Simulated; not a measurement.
All-electron atom: V3+ in [Ar] 3d2 (the NIST ground configuration).

All-electron calculation, Dirac Kohn-Sham, PBE, spin-unpolarised, spherical densities, point nucleus; open shells are shared between the two j in proportion to 2j + 1. Program: a radial shooting solver on a logarithmic mesh with Libxc functionals.

Energy parts (eV):
part                      energy
total                 -25773.133
kinetic                26052.091
electron-nucleus      -60705.320
Hartree                10084.658
exchange-correlation   -1204.562

Orbitals (lengths in bohr, moments of r in powers of bohr; <r^-3> diverges for s and p1/2):
| orbital | occ. | eigenvalue (eV) | <r^-3> | <r^2> | <1/r> | <r> | small-component weight |
|---|---|---|---|---|---|---|---|
| 1s1/2 | 2 | -5398.318 | - | 0.005936 | 22.84 | 0.06644 | 6.80e-03 |
| 2s1/2 | 2 | -637.4688 | - | 0.1122 | 4.813 | 0.3080 | 1.20e-03 |
| 2p1/2 | 2 | -542.6999 | - | 0.09138 | 4.748 | 0.2722 | 1.18e-03 |
| 2p3/2 | 4 | -535.6021 | 304.7 | 0.09312 | 4.683 | 0.2749 | 1.17e-03 |
| 3s1/2 | 2 | -103.7791 | - | 1.010 | 1.505 | 0.9370 | 2.58e-04 |
| 3p1/2 | 2 | -77.8611 | - | 1.145 | 1.388 | 0.9885 | 2.26e-04 |
| 3p3/2 | 4 | -76.9954 | 37.41 | 1.162 | 1.374 | 0.9961 | 2.24e-04 |
| 3d3/2 | 0.8 | -37.0055 | 3.252 | 1.726 | 1.091 | 1.178 | 1.48e-04 |
| 3d5/2 | 1.2 | -36.9210 | 3.214 | 1.733 | 1.088 | 1.181 | 1.48e-04 |
| 4s1/2 | 0 | -27.7566 | - | 7.105 | 0.5290 | 2.514 | 5.20e-05 |
| 4p1/2 | 0 | -21.9015 | - | 9.094 | 0.4665 | 2.838 | 4.30e-05 |
| 4p3/2 | 0 | -21.7816 | 5.205 | 9.185 | 0.4639 | 2.853 | 4.27e-05 |

The highest occupied level is 3d5/2 at -36.921 eV. For comparison, the ionisation energy in NIST's Atomic Spectra Database is 46.709 eV (measured). In exact Kohn-Sham theory the highest level is minus the ionisation energy, but local and semilocal functionals leave it too shallow, through self-interaction and a potential that decays too fast; potentials with the right tail come closer. The density falls to 0.001 e/bohr^3 at r = 2.80 bohr. Summed over all electrons, <r^2> = 13.21 bohr^2, which gives a Langevin (diamagnetic) susceptibility term of -10.5 x 10^-6 cm^3/mol.

Beside tabulated values, note that spin-unpolarised runs miss the spin-polarisation part of the exchange energy of open shells.

Timing: the run behind this took 0.14 s (wall time) on one thread (processor not recorded).
